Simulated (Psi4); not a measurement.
Intended: C4H10Be, singlet, geometry from GFN2-xTB (such geometries of metal compounds can be far from the true shape), Psi4 with M06/STO-3G.

The Psi4 input:
```
memory 2 GB

molecule mol {
0 3
Be   -0.090810    0.018725    0.200271
C     1.320707   -0.711486    0.897724
C     1.442516   -2.219689    0.603341
H     1.375297   -0.608689    1.987489
H     2.259150   -0.258076    0.558255
H     1.493977   -2.408348   -0.466839
H     0.588062   -2.766292    0.996696
H     2.343121   -2.634096    1.059331
C    -1.494221    0.747264   -0.515060
C    -1.249628    2.179915   -1.028732
H    -2.351340    0.809948    0.165053
H    -1.893025    0.182582   -1.365698
H    -0.471278    2.197469   -1.788595
H    -0.940106    2.838883   -0.220306
H    -2.156861    2.595690   -1.470105
}

set {
  basis sto-3g
  reference uks
}

energy('m06')
print_variables()
```

Output, abridged:

```
   => Loading Basis Set <=

    Name: STO-3G
    Role: ORBITAL
    Keyword: BASIS

         ---------------------------------------------------------
                                   SCF
               by Justin Turney, Rob Parrish, Andy Simmonett
                          and Daniel G. A. Smith
                              UKS Reference
         ---------------------------------------------------------

  ==> Geometry <==

    Molecular point group: c1
    Full point group: C1

    Geometry (in Angstrom), charge = 0, multiplicity = 3:

       Center              X                  Y                   Z               Mass
    ------------   -----------------  -----------------  -----------------  -----------------
         BE          -0.085787248355     0.017689478193     0.189193810103     9.012183065000
         C            1.325729751645    -0.712521521807     0.886646810103    12.000000000000
         C            1.447538751645    -2.220724521807     0.592263810103    12.000000000000
         H            1.380319751645    -0.609724521807     1.976411810103     1.007825032230
         H            2.264172751645    -0.259111521807     0.547177810103     1.007825032230
         H            1.498999751645    -2.409383521807    -0.477916189897     1.007825032230
         H            0.593084751645    -2.767327521807     0.985618810103     1.007825032230
         H            2.348143751645    -2.635131521807     1.048253810103     1.007825032230
         C           -1.489198248355     0.746228478193    -0.526137189897    12.000000000000
         C           -1.244605248355     2.178879478193    -1.039809189897    12.000000000000
         H           -2.346317248355     0.808912478193     0.153975810103     1.007825032230
         H           -1.888002248355     0.181546478193    -1.376775189897     1.007825032230
         H           -0.466255248355     2.196433478193    -1.799672189897     1.007825032230
         H           -0.935083248355     2.837847478193    -0.231383189897     1.007825032230
         H           -2.151838248355     2.594654478193    -1.481182189897     1.007825032230

  Running in c1 symmetry.

  Rotational constants: A =      0.49755  B =      0.05401  C =      0.05160 [cm^-1]
  Rotational constants: A =  14916.19090  B =   1619.29595  C =   1546.86345 [MHz]
  Nuclear repulsion =  138.343994940571008

  Charge       = 0
  Multiplicity = 3
  Electrons    = 38
  Nalpha       = 20
  Nbeta        = 18

  ==> Algorithm <==

[...]
      Ntotal   =   38.0000201999 ; deviation = 2.020e-05

   @Spin Contamination Metric:   2.283877179E-03
   @S^2 Expected:                2.000000000E+00
   @S^2 Observed:                2.002283877E+00
   @S   Expected:                1.000000000E+00
   @S   Observed:                1.000000000E+00

    Orbital Energies [Eh]
    ---------------------

    Alpha Occupied:

[...]
    Alpha Virtual:

[...]
    Beta Occupied:

[...]
    Beta Virtual:

[...]
    Final Occupation by Irrep:
              A
    DOCC [    18 ]
    SOCC [     2 ]
    NA   [    20 ]
    NB   [    18 ]

  @DF-UKS Final Energy:  -170.67305547090734

   => Energetics <=

    Nuclear Repulsion Energy =            138.3439949405710081
    One-Electron Energy =                -502.7906504629791016
    Two-Electron Energy =                 214.5979384574250446
    DFT Exchange-Correlation Energy =     -20.8243384059242977
    Empirical Dispersion Energy =           0.0000000000000000
    VV10 Nonlocal Energy =                  0.0000000000000000
    Total Energy =                       -170.6730554709073431

  UHF NO Occupations:
  HONO-2 :   18  A 1.9994057
  HONO-1 :   19  A 1.0000000
  HONO-0 :   20  A 1.0000000
  LUNO+0 :   21  A 0.0005943
  LUNO+1 :   22  A 0.0001578
  LUNO+2 :   23  A 0.0001496
  LUNO+3 :   24  A 0.0000881

Computation Completed

Properties will be evaluated at   0.000000,   0.000000,   0.000000 [a0]

Properties computed using the SCF density matrix

 Multipole Moments:

 ------------------------------------------------------------------------------------
     Multipole            Electronic (a.u.)      Nuclear  (a.u.)        Total (a.u.)
 ------------------------------------------------------------------------------------

 L = 1.  Multiply by 2.5417464519 to convert [e a0] to [Debye]
 Dipole X            :         -0.3448571            0.3606836            0.0158265
 Dipole Y            :          0.0711050           -0.0743698           -0.0032648
 Dipole Z            :          0.7605487           -0.7954428           -0.0348941
 Magnitude           :                                                    0.0384543

 ------------------------------------------------------------------------------------

  Variable Map:
  ----------------------------------------------------------------------------
[...]
  Array Variable Map:
  ----------------------------------------------------------------------------
[...]
[...]
```

### Question
Why isn't this the intended calculation, and what should change?

### Answer
The multiplicity was typed as 3. The run ends without an error, but with the wrong result: -170.67306 Eh against -170.91798 Eh for the correct input (153.7 kcal/mol). Mend: 0 1.
```diff
 molecule mol {
-0 3
+0 1
   basis sto-3g
-  reference uks
+  reference rks
 }
```
